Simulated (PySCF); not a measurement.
Tc(SnMe3)(CO)5: computed shieldings and shifts

Tc(SnMe3)(CO)5, C8H9O5SnTc, point group C1.

Bonds: Tc1-Sn2, Tc1-C15, Tc1-C17, Tc1-C19, Tc1-C21, Tc1-C23, Sn2-C3, Sn2-C4, Sn2-C5, C15-O16, C17-O18, C19-O20, C21-O22, C23-O24. C3 carries H6, H7, H8; C4 carries H9, H10, H11; C5 carries H12, H13, H14.

GIAO calculations in PySCF on the PBE0-D3(BJ)/def2-SVP structure: isolated species, scalar relativity only through the core potential, equivalent atoms averaged; basis pcSseg-1 (def2-TZVP on Sn, def2-TZVP on Tc).

(1) Give the isotropic shieldings (ppm) with B3LYP, PBE0.

(2) And the chemical shifts, against references computed in the same way?

(3) Which part of the shielding of O18/O20/O22/O24 depends on the functional?

Results:

(1) 
```csv
atoms,environment,B3LYP,PBE0
O18/O20/O22/O24,oxygen bonded to C,-109.1,-106.8
O16,oxygen bonded to C,-91.5,-89.7
C17/C19/C21/C23,"carbon bonded to O, Tc",-46.4,-40.6
C15,"carbon bonded to O, Tc",-39.1,-34.2
C3/C4/C5,"carbon bonded to Sn, 3 H",181.5,187.4
H6/H7/H8/H9/H10/H11/H12/H13/H14,hydrogen on a carbon bonded to Sn,31.02,30.93
HOMO–LUMO gap (eV),–,4.80,5.24
```

(2) 
| atoms | nucleus, reference | B3LYP | PBE0 |
| --- | --- | --- | --- |
| O18/O20/O22/O24 | $^{17}$O, H2O | 443.1 | 441.3 |
| O16 | $^{17}$O, H2O | 425.5 | 424.2 |
| C17/C19/C21/C23 | $^{13}$C, TMS | 225.6 | 225.0 |
| C15 | $^{13}$C, TMS | 218.3 | 218.6 |
| C3/C4/C5 | $^{13}$C, TMS | -2.2 | -3.0 |
| H6/H7/H8/H9/H10/H11/H12/H13/H14 | $^{1}$H, TMS | 0.36 | 0.34 |

(3) Diamagnetic: B3LYP 404, PBE0 403 ppm; paramagnetic: B3LYP -513, PBE0 -510 ppm.

Sn, Tc is described by an effective core potential, so it has no shielding of its own here; spin–orbit effects on the atoms bonded to it, which can be large, are absent, and the values of these neighbours are rough. Unscaled 17O shifts of doubly bonded oxygen tend to come out too high, by tens of ppm or more. Experimental scales use liquid or dissolved standards, which lie at an offset from isolated H2O (liquid H2O: subtract about 36 ppm).

Of two timed runs behind this (inputs of 24 atoms), the shorter took 1.7 min of wall time and the longer 2.3 min, on 2 threads of Intel Xeon at 2.6 GHz. The hosts were shared with other jobs, which can slow a run.
